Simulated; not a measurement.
Program: an electronic-structure code. Geometries: PBE0-D4/def2-TZVP. ΔE: electronic, gas phase. CBS: MP2 limit from def2 TZ/QZ plus the TZ coupled-cluster correction, frozen cores. This one scheme is used for every species. DFT in def2-TZVPP. B3LYP here is the variant with VWN-RPA as its local correlation; programs differ in this. For Ge outer-core shells are correlated without core-valence functions, which leaves a few kJ/mol of doubt a bond. Scalar relativity is left out up to krypton. Each species was taken in one conformer, which may not be the lowest.

Consider the formal exchange of groups at a Ge–B bond: `C[BH][GeH2][F]` + `CC(F)Cl` → `C[CH](Cl)[GeH2][F]` + `CBF`.

```
             level  ΔE (kcal/mol)  difference from CCSD(T)/CBS
         r2SCAN-D4          -49.1                          3.0
          B3LYP-D4          -49.9                          2.2
           ωB97X-V          -49.3                          2.8
           ωB97M-V          -50.7                          1.4
            B2PLYP          -51.2                          0.9
               PBE          -46.8                          5.3
            r2SCAN          -49.0                          3.1
              PBE0          -48.1                          4.0
             B3LYP          -48.7                          3.4
     HF/def2-TZVPP          -50.3                          1.8
CCSD(T)/def2-TZVPP          -51.9                          0.2
     HF/def2-QZVPP          -50.4                          1.7
    MP2/def2-QZVPP          -55.2                         -3.1
SCS-MP2/def2-QZVPP          -53.7                         -1.6
      HF/CBS(def2)          -50.5                          1.6
     MP2/CBS(def2)          -55.2                         -3.1
       CCSD(T)/CBS          -52.1                            0
```

Largest T1 diagnostic among the species: 0.012.

The D4 term adds −1.2 kcal/mol with B3LYP and −0.6 kcal/mol with PBE0; it sums over pairs of atoms, weighted by their polarisabilities, and B3LYP, whose exchange is more repulsive, gets the larger term. From PBE to PBE0 (25 % exact exchange), in def2-TZVPP and without D4, ΔE moves by −1.3 kcal/mol. In def2-TZVPP, CCSD(T) changes the Hartree–Fock value by −1.6 kcal/mol (the triples alone add −0.3 kcal/mol) and MP2 changes it by −4.7 kcal/mol.

CCSD(T)/CBS has its own doubt, a few kJ/mol and more with outer-core shells, so smaller differences from it don't rank the levels.

Wall times of runs on species here (7 to 11 atoms): PBE0-D4/def2-TZVPP single point (4 runs), 1.7 to 6.5 s each on 2 to 4 threads; r2SCAN-D4/def2-TZVPP single point (4 runs), 2.3 to 8 s each on 2 to 4 threads; wB97X-V/def2-TZVPP single point (4 runs), 3.9 to 14 s each on 2 to 4 threads; CCSD(T)/def2-QZVPP single point, 14 s on one NVIDIA H100 GPU, with 2 threads; PBE0-D4/def2-TZVP relaxation (4 runs), 14 to 26 s each on 2 to 4 threads, plus one NVIDIA H100 GPU for one of the runs; PBE0-D4/def2-TZVP vibrational analysis (2 runs), 48 to 86 s each on 2 threads. They ran on AMD EPYC 7R13 or Arm Neoverse V1 (where recorded). Some hosts and some GPUs were shared, so the times are rough. The program was a development build.
